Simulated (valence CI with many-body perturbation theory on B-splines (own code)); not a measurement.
Bh LVIII: one-electron terms

Level of theory: valence CI with perturbative core correlation (CI+MBPT): four valence electrons over a frozen Dirac-Fock core [Kr] 4d10, radial functions for each j: 7 s, 7 p, 7 d, 7 f, 4 g, 2 h, with the one-electron correlation potential Σ1, the two-electron term Σ2, the three-electron term Σ3, Breit, model QED; selected CI, second order for the rest, scaled by the run's own slope (own B-spline code, finite nucleus).

The last digits are not significant, and no measured levels were compared; by estimate large intervals hold to a few tenths of a per cent, small ones and those within an open d or f shell to about a per cent. The list stops below the first excitations out of the core. The start configuration was taken from a lighter ion of the sequence.

These are the spectroscopic orbitals of the CI (the correlating ones are not listed), shaped by the core and the other valence electrons. h is the expectation value of the core's Dirac-Fock operator, without the valence repulsion; Σ1 is computed up to l = 3 at one energy for each symmetry, that of its lowest orbital but kept below the first core excitation, so for empty shells it is not the orbital's own correlation shift; Breit and QED include the response of the core.

```tsv
Orbital	h (hartree)	Σ1 (cm⁻¹)	Breit (cm⁻¹)	QED (cm⁻¹)	⟨r⟩ (bohr)
5s1/2	-111.33	-22898	25395	18260	0.4239
6s1/2	-71.512	-8012	12510	9217	0.6610
7s1/2	-49.913	-4038	7138	5397	0.9471
5p1/2	-107.49	-22803	38184	3478	0.4257
6p1/2	-69.472	-8336	19724	1835	0.6649
7p1/2	-48.692	-4232	11145	1080	0.9561
5p3/2	-97.445	-15553	16682	3724	0.4728
6p3/2	-64.233	-6566	9020	2043	0.7210
7p3/2	-45.597	-3512	6293	1228	1.023
5d3/2	-91.738	-17107	14578	-667	0.4715
6d3/2	-61.128	-7290	8119	-347	0.7272
7d3/2	-43.723	-3929	4921	-203	1.036
5d5/2	-89.861	-15731	9743	66.2	0.4827
6d5/2	-60.117	-6775	5365	56.8	0.7404
7d5/2	-43.113	-3662	3323	41.1	1.052
4f5/2	-137.99	-33751	13237	-2747	0.2386
5f5/2	-83.401	-17562	6047	-937	0.4669
4f7/2	-136.62	-31993	5228	-1758	0.2425
5f7/2	-82.826	-16769	2711	-556	0.4710
5g7/2	-77.178		386	-416	0.4382
5g9/2	-76.987		-897	-258	0.4402
```

Among the shells of the start configuration 4f4, Σ1 is largest in size for 4f5/2, where it is 0.11 % of h.

Lowest root of each symmetry, sizes in configuration state functions:

| J | Parity | Roots | Reference | Variational | Second order | Change by selected CI (cm⁻¹) | Change by second order (cm⁻¹) |
| --- | --- | --- | --- | --- | --- | --- | --- |
| 0 | even | 7 | 30 | 7507 | 14124 | -10766 | -1 |
| 1 | even | 8 | 72 | 17702 | 36023 | -6920 | -1 |
| 2 | even | 18 | 116 | 26709 | 40123 | -8265 | -1 |
| 3 | even | 14 | 126 | 27174 | 71668 | -7216 | -5 |
| 4 | even | 20 | 137 | 27826 | 58921 | -6770 | -4 |
| 5 | even | 15 | 120 | 26856 | 15155 | -5746 | -3 |
| 6 | even | 14 | 100 | 26290 | 39328 | -6147 | -2 |
| 7 | even | 8 | 70 | 21350 | 18056 | -5948 | -1 |
| 8 | even | 8 | 49 | 16439 | 23870 | -5955 | -1 |
| 9 | even | 3 | 26 | 10471 | 15214 | -5702 | -1 |
| 10 | even | 2 | 14 | 5580 | 669 | -6003 | -1 |
| 0 | odd | 1 | 22 | 4901 | 13617 | -8714 | -3 |
| 1 | odd | 2 | 61 | 12623 | 40073 | -8465 | -4 |
| 2 | odd | 3 | 87 | 16916 | 40360 | -8799 | -4 |
| 3 | odd | 2 | 99 | 19220 | 48521 | -9692 | -10 |
| 4 | odd | 2 | 98 | 17822 | 47083 | -6923 | -5 |
| 5 | odd | 2 | 86 | 16859 | 42611 | -7662 | -5 |
| 6 | odd | 1 | 66 | 14138 | 21388 | -7077 | -19 |
| 7 | odd | 1 | 44 | 13039 | 14343 | -7463 | -14 |
| 8 | odd | 1 | 25 | 10028 | 22452 | -7577 | -9 |

Time and hardware: the calculation behind this needed 2.2 min on one thread of Intel Xeon at 2.3 GHz. The host was shared, so the time is rough.
